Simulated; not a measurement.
Md+, 100 electrons, occupied as [Hg] 5f13 6p5 7s2 (not the ground configuration). Calculated with a radial shooting solver on a logarithmic mesh with Libxc functionals: scalar-relativistic Kohn-Sham, PBEsol, spin-polarised, spherical densities, point nucleus; open shells are filled with parallel spins first (spin-orbit coupling, left out, can overturn this in heavy ions).

Local quantities along the radius. ELF = 1/(1 + alpha^2) is the electron localisation function; alpha = (tau - tau_W)/tau_unif compares the Pauli kinetic energy density with that of the uniform gas (summed over spins). tau is taken from the large components.

r (bohr),ELF,alpha
0.001497,0.999,0.02550
0.002062,0.999,0.03422
0.002816,0.998,0.04897
0.003879,0.994,0.07784
0.005299,0.981,0.1375
0.007297,0.926,0.2819
0.009969,0.721,0.6219
0.01373,0.400,1.225
0.01876,0.359,1.335
0.02583,0.608,0.8036
0.03529,0.749,0.5782
0.04859,0.576,0.8579
0.06639,0.349,1.365
0.09142,0.606,0.8061
0.1249,0.656,0.7249
0.172,0.324,1.445
0.235,0.620,0.7825
0.3236,0.641,0.7486
0.4421,0.292,1.559
0.6088,0.617,0.7877
0.8317,0.542,0.9196
1.145,0.456,1.093
1.565,0.441,1.127
2.155,0.216,1.904
2.944,0.221,1.880
4.054,0.719,0.6245
5.539,0.930,0.2743
7.627,0.929,0.2754

On this mesh the ELF has minima near r = 0.016, 0.066, 0.17, 0.44, 1.1, 2.5 bohr, which separate the shells, and maxima near 0.035 (0.75), 0.11 (0.70), 0.28 (0.71), 0.71 (0.63), 1.3 (0.47), 6.5 (0.94).

Time and hardware: the calculation behind this took 0.55 s on one thread of Arm Neoverse N1. The host was shared, so the time is rough.
